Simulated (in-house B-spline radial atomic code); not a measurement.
Ionisation energies with and without relativity, with size and susceptibility from the Dirac run. Dirac energy differences include first-order Breit, QED and recoil terms. NIST's values go from ground level to ground level; the uncertainty of those that are theory runs from under 0.1 % in few-electron ions to several per cent in heavy many-electron ones. Computed with an all-electron radial atomic-structure program (B-spline basis): non-relativistic Hartree-Fock and Dirac-Hartree-Fock, averages of the configuration (point nuclei without relativity, finite nuclei with it).

```tsv
ion	configuration	configuration after	ionisation non-relativistic (eV)	ionisation Dirac Breit and QED (eV)	tabulated value (eV)	tabulated kind	radius at density 0.001 (bohr)	diamagnetic susceptibility (10⁻⁶ cm³/mol)
B2+	[He] 2s1	1s2	37.82	37.82	37.93059	measured	2.865	-2.7008
F2+	[He] 2s2 2p3	[He] 2s2 2p2	59.30	59.29	62.70798	semi-empirical	2.442	-4.001
Ar2+	[Ne] 3s2 3p4	[Ne] 3s2 3p3	?	?	?	semi-empirical	?	?
Xe2+	[Kr] 4d10 5s2 5p4	[Kr] 4d10 5s2 5p3	?	?	?	semi-empirical	?	?
Am2+	[Rn] 5f7	[Rn] 5f6	26.01	19.20	21.7	semi-empirical	3.683	-44.258
Cf2+	[Rn] 5f10	[Rn] 5f9	29.79	21.80	22.4	semi-empirical	3.554	-42.427
```

Problem. Fill in the row of Ar2+.

Solution. ionisation non-relativistic (eV): 41.38; ionisation Dirac Breit and QED (eV): 41.37; tabulated value (eV): 40.735; radius at density 0.001 (bohr): 3.188; diamagnetic susceptibility (10⁻⁶ cm³/mol): -12.43.

Problem. Fill in the row of Xe2+.

Solution. ionisation non-relativistic (eV): 30.67; ionisation Dirac Breit and QED (eV): 30.84; tabulated value (eV): 31.05; radius at density 0.001 (bohr): 3.886; diamagnetic susceptibility (10⁻⁶ cm³/mol): -34.281.

Cost: 24 timed runs behind this took 0.02 to 3.3 s of wall time each (median 0.23 s), on one thread (processor not recorded).
